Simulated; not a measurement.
W(NEt)Me4 (C₆H₁₇NW) was relaxed with PBE0-D4 (def2-SVP) in these states: charge +1 doublet, neutral singlet, neutral triplet. The geometries follow in no particular order.

In the def2 sets W takes a core potential; there is no spin–orbit coupling.

A:

```xyz
25

W    -0.8628    0.4060    0.3996
N     0.8352    0.4536    0.3422
C     2.2611    0.4607    0.2866
C     2.8479   -0.9392    0.1883
H     2.5585    1.0813   -0.5774
H     2.6233    0.9799    1.1917
H     3.9446   -0.8701    0.1641
H     2.5633   -1.5525    1.0557
H     2.5196   -1.4469   -0.7304
C    -0.3364   -1.0607   -2.2617
H     0.0887   -1.9862   -1.8717
H     0.3425   -0.3043   -2.6582
H    -1.3696   -1.0711   -2.6149
C    -1.5265    1.5915   -1.1696
H    -0.8690    1.7969   -2.0239
H    -1.7350    2.5552   -0.6540
H    -2.4898    1.1860   -1.5365
C    -1.2801    1.3922    2.1779
H    -2.3810    1.4237    2.3005
H    -0.8892    2.4242    2.1745
H    -0.8381    0.8679    3.0429
C    -1.3902   -1.5897    0.6200
H    -0.6558   -2.3776    0.4110
H    -2.3138   -1.7856    0.0416
H    -1.6476   -1.6351    1.7017
```

B:

```
atom   x (Å)   y (Å)   z (Å)
  W1   0.008   0.654   0.396
  N2   1.060  -0.439  -0.433
  C3   1.833  -1.409  -1.126
  C4   0.970  -2.548  -1.649
  H5   2.362  -0.920  -1.964
  H6   2.614  -1.805  -0.451
  H7   1.590  -3.284  -2.182
  H8   0.457  -3.057  -0.820
  H9   0.204  -2.167  -2.341
 C10  -1.781   0.650  -0.875
 H11  -2.195  -0.347  -1.077
 H12  -1.575   1.145  -1.837
 H13  -2.562   1.236  -0.358
 C14   0.113   2.618  -0.437
 H15   0.236   2.680  -1.528
 H16   1.048   3.010   0.020
 H17  -0.721   3.276  -0.140
 C18   0.557   1.003   2.437
 H19  -0.248   1.459   3.037
 H20   1.391   1.735   2.364
 H21   0.943   0.129   2.981
 C22  -1.389  -0.731   1.348
 H23  -1.849  -1.463   0.671
 H24  -2.202  -0.149   1.816
 H25  -0.862  -1.278   2.147
```

C:

```csv
atom,x (Å),y (Å),z (Å)
W1,0.3628,-0.1049,-0.4591
N2,-1.2262,0.2332,0.1700
C3,-2.4488,0.5174,0.8274
C4,-2.3137,0.6248,2.3395
H5,-2.8624,1.4577,0.4161
H6,-3.1830,-0.2686,0.5677
H7,-3.2875,0.8449,2.8035
H8,-1.9338,-0.3167,2.7640
H9,-1.6119,1.4277,2.6116
C10,2.0830,1.0131,0.5008
H11,2.5541,0.7724,1.4588
H12,1.4726,1.9323,0.5823
H13,2.8344,1.1037,-0.2994
C14,0.5862,1.2090,-2.1472
H15,0.6564,2.2744,-1.8682
H16,-0.2263,1.0925,-2.8815
H17,1.5308,0.9295,-2.6530
C18,0.0917,-1.7036,-1.8682
H19,1.0748,-1.8699,-2.3510
H20,-0.6265,-1.4536,-2.6651
H21,-0.2182,-2.6553,-1.4037
C22,1.5961,-1.5506,0.7856
H23,2.0730,-1.3010,1.7385
H24,2.3121,-2.0134,0.0896
H25,0.7105,-2.1950,0.9412
```

Q: Judge from the bond lengths which geometry belongs to which state (an estimate).

A: A is the charge +1 doublet (W1–C10 3.084 Å, W1–C22 2.076 Å, W1–C14 2.076 Å); B is the neutral singlet (W1–C10 2.194 Å, W1–C22 2.185 Å, W1–C14 2.137 Å); C is the neutral triplet (W1–C10 2.265 Å, W1–C22 2.272 Å, W1–C14 2.151 Å).

Run times: 3 timed runs behind this (PBE0-D4/def2-SVP relaxation; inputs of 25 atoms) took 39 s to 1.8 min of wall time each, on one NVIDIA H100 GPU, with 2 threads of AMD EPYC 7R13. Launch command: `dft run in.yaml --threads 2 --pin off --events-out ev --progress --plain --max-ram 22528MiB --backend cuda --devices 0, --max-vram 18GiB`. The hosts and some GPUs were shared with other jobs. The program was a development build.
